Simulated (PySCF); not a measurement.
## Calculated NMR data

Theory: spin–spin couplings from B3LYP/pcJ-1 (spin–dipole term left out of most H,H and C,H couplings), GIAO PBE0/pcSseg-1 shieldings, GFN2-xTB geometry, in PySCF 2.14.0 with density-fitted response routines (rapidly exchanging positions averaged, single conformer, in vacuum, relativity neglected).

Chemical shifts δ = σref − σ; $^{1}$H (σ = 31.72 ppm), $^{13}$C (σ = 186.93 ppm) against TMS, all at this level. Multiplet labels drop J under 1 Hz and among equivalent protons, and merge close values. Unscaled 3J(H,H) run several per cent high. Splittings of carbon signals by F and P are missing where no couplings were computed. Where no couplings were computed, multiplicities follow the n + 1 count of equivalent neighbours, and m marks all less simple cases (inequivalent or close neighbours, rings, F or P nearby). Vicinal couplings that depend on rotamer populations or ring flexing (ring, CH–CH, X–H and H–F types) are those of the one conformer. One-bond C–F couplings are unscaled and too large by tens of Hz. Shifts are as computed. Against solution values, carbons near 30 ppm lie about +3 ppm off and those near 130 ppm about +5 ppm (rms about the fit 2.1 ppm; single classes can miss by 10 ppm). Of 1328 compounds with measured shifts, 309 miss one by over three times the rms of a fit or turn the order of signals round; such compounds aren't used in these exercises. Signals without a measured value on file couldn't be tested in this way; 1H shifts scatter by 0.2 ppm about their fit, and single ones miss by 0.5 ppm. OH and NH positions are gas-phase values without hydrogen bonding to other molecules.

Compound 1 (C4H8F2). $^{1}$H NMR (600 MHz, computed): δ 4.54 (m, 2H), 1.45 (m, 6H). $^{13}$C{$^{1}$H} NMR (computed): δ 95.0, 90.8, 26.1. Structure: SMILES CC(C)(F)CF.

Compound 2 (C4H8F2). $^{1}$H NMR (600 MHz, computed): δ 4.88 (m, 2H), 1.19 (m, 6H). $^{13}$C{$^{1}$H} NMR (computed): δ 97.2 (CH, m), 19.3 (CH3, m). Structure: SMILES C[C@@H](F)[C@@H](C)F.

Compound 3 (C4H5F2N). $^{1}$H NMR (600 MHz, computed): δ 11.62 (br s, 1H), 7.97 (m, 1H), 7.17 (m, 1H), 5.65 (m, 2H). $^{13}$C{$^{1}$H} NMR (computed): δ 168.8, 164.4, 126.5, 77.5. Structure: `F/C=C(/C=N\[H])CF`.

Wall times: PBE0/pcSseg-1 NMR shielding (3 runs, 12 to 14 atoms), 13 to 29 s each; B3LYP/pcJ-1 indirect spin-spin coupling (14 atoms), 32 s. They ran on one thread of Arm Neoverse N1 or Intel Xeon Platinum 8488C (where recorded). The times give a sense of scale, and aren't a controlled comparison. Some hosts were shared with other jobs, which can slow a run.
